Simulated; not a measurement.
Results at the PBE0-D4/def2-TZVP geometry: HOMO energy (PBE/def2-TZVPP) -5.66 eV; size of the dipole moment (B3LYP/def2-TZVPP) 0.89 D; LUMO energy (B3LYP/def2-TZVPP) -0.35 eV.

Each molecule was computed in one conformer, which needn't be the lowest.

Which molecule gave them?
A. `FC#CS`
B. `N#C[SiH]1CS1`
C. `N[Si@@H]1S[C@@H]1F`
D. `O=C([SiH3])C(F)F`

A. The others give `O=C([SiH3])C(F)F`: -6.12, 0.69, -2.37; `N[Si@@H]1S[C@@H]1F`: -5.80, 2.73, -0.16; `N#C[SiH]1CS1`: -6.45, 3.25, -1.77.

B3LYP here is the variant with VWN-RPA as its local correlation; programs differ in this.

Wall times of runs on species here: PBE0-D4/def2-TZVP vibrational analysis (2 runs), 33 s to 3 min each. They ran on 2 threads of Arm Neoverse V1 or Arm Neoverse V2. Shared hosts; development build.
